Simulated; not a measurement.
Reactions of C2H8O2Si (`OC(O)C[SiH3]`).

Gas-phase electronic energies from the program, PBE0-D4/def2-TZVP geometries. CCSD(T)/CBS adds triple-zeta CCSD(T) − MP2 to the extrapolated MP2 energy (def2 sets, frozen cores). This one scheme is used for every species. Functionals use def2-TZVPP. Each species was taken in one conformer, which may not be the lowest.

| reaction | PBE0-D4 (kJ/mol) | CCSD/CBS(def2) (kJ/mol) | ωB97M-V (kJ/mol) |
| --- | --- | --- | --- |
| `OC(O)C[SiH3]` + `C=N` → `C=NC[SiH3]` + `OCO` | 34 | 39 | 40 |
| `OC(O)C[SiH3]` + `N[SiH3]` → `OC(O)N[SiH3]` + `C[SiH3]` | 1 | 4 | 3 |
| `OC(O)C[SiH3]` + `BN(C)[SiH2]C` → `BN([SiH3])[SiH2]C` + `CCC(O)O` | -76 | -86 | -80 |
| `OC(O)C[SiH3]` → `OCOC[SiH3]` | 78 | 80 | 79 |
| `OC(O)C[SiH3]` → `C[Si](C)(O)O` | -365 | -386 | -377 |
| `OC(O)C[SiH3]` + H₂O → `OCC(O)O` + SiH₄ | 67 | 70 | 65 |
| `OC(O)C[SiH3]` → `C[SiH2]C(O)O` | -1 | 0 | -1 |
| `OC(O)C[SiH3]` → `OCCO[SiH3]` | -39 | -52 | -45 |
| `OC(O)C[SiH3]` + `[CH3][Al]([OH])[OH]` → `[OH][Al]([OH])[SiH3]` + `CCC(O)O` | 23 | 29 | 38 |
| `OC(O)C[SiH3]` + `OC(O)=S` → `OC(=S)OC[SiH3]` + `OCO` | 80 | 78 | 80 |

Task: Give the CCSD(T)/CBS values in the same order. (Best estimate.)

Result: The calculation gave: 39, 5, -84, 81, -383, 72, 1, -48, 31, 79 kJ/mol.

Largest T1 diagnostic: 0.016, for `OC(O)=S`.

Wall-clock times of runs on species here: CCSD(T)/def2-TZVPP single point (21 runs), 0.3 s to 13 min each. They ran on 2 to 4 threads of various AMD EPYC, Arm Neoverse and Intel Xeon processors (where recorded), plus one NVIDIA H100 GPU for 2 of the runs. Some shared hosts and GPUs; development build.
